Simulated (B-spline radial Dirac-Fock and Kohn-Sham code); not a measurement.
Core and valence levels of Ac⁴⁸⁺

System: the Ac⁴⁸⁺ ion, 1s2 2s2 2p6 3s2 3p6 3d10 4s2 4p6 4d5; nuclear rms radius 5.6697 fm (A = 227).

Calculated with a radial B-spline solver, using Dirac-Fock ΔSCF + Breit + QED. Correlation energy is missing from these numbers. Energies are counted from the vacuum level.

All terms are in eV, carry their sign (relaxation lowers the binding energy) and add up to the binding energy; ⟨r⟩ is the mean radius of the orbital in the initial state.

```csv
subshell,−ε (Koopmans),relaxation,Gaunt,retardation,QED,binding energy,⟨r⟩ (bohr)
K (1s),109887.1,-68.31,-475.88,46.05,-227.61,109161.4,0.014
L1 (2s),22377.0,-28.72,-58.15,4.58,-36.88,22257.8,0.059
L2 (2p1/2),21613.5,-34.02,-96.90,9.52,-2.32,21489.8,0.048
L3 (2p3/2),18357.9,-28.86,-63.01,14.54,-4.63,18275.9,0.058
M1 (3s),7368.7,-7.87,-12.41,1.02,-8.88,7340.6,0.153
M2 (3p1/2),7029.2,-8.89,-20.23,1.72,-0.82,7001.0,0.144
M3 (3p3/2),6258.9,-7.31,-13.02,3.11,-1.28,6240.4,0.161
M4 (3d3/2),5726.7,-9.59,-9.27,0.88,0.62,5709.4,0.139
M5 (3d5/2),5568.6,-8.94,-6.68,0.96,0.22,5554.2,0.144
N1 (4s),3328.2,-1.26,-3.97,0.40,-2.80,3320.6,0.312
N2 (4p1/2),3170.0,-1.39,-6.25,0.60,-0.25,3162.7,0.308
N3 (4p3/2),2925.6,-1.13,-4.03,1.06,-0.41,2921.1,0.333
"N4,5 (4d)",2664.3,-1.23,-2.24,0.38,0.11,2661.3,0.328
```

For the deepest level, K (1s), the Breit terms make up -0.394 % of the binding energy, QED -0.209 % and orbital relaxation -0.063 %.

Spin-orbit splittings: 2p 3213.9 eV, 3p 760.6 eV, 3d 155.2 eV, 4p 241.7 eV.

Going to the tabulated ground configuration of the next ion removes an electron from N4,5 (4d), computed at 2661.3 eV. NIST lists 2639 ± 4 eV as the ionisation energy of this species (theoretical), -22.33 eV from the computed value. Where a p, d or f shell is open in either ion the computed value averages over both j values and all terms, while the table refers to the lowest levels; that difference holds spin-orbit splitting (largest in heavy or highly charged ions), term energies where several electrons share open shells, and correlation, and it can reach 10 % or more.
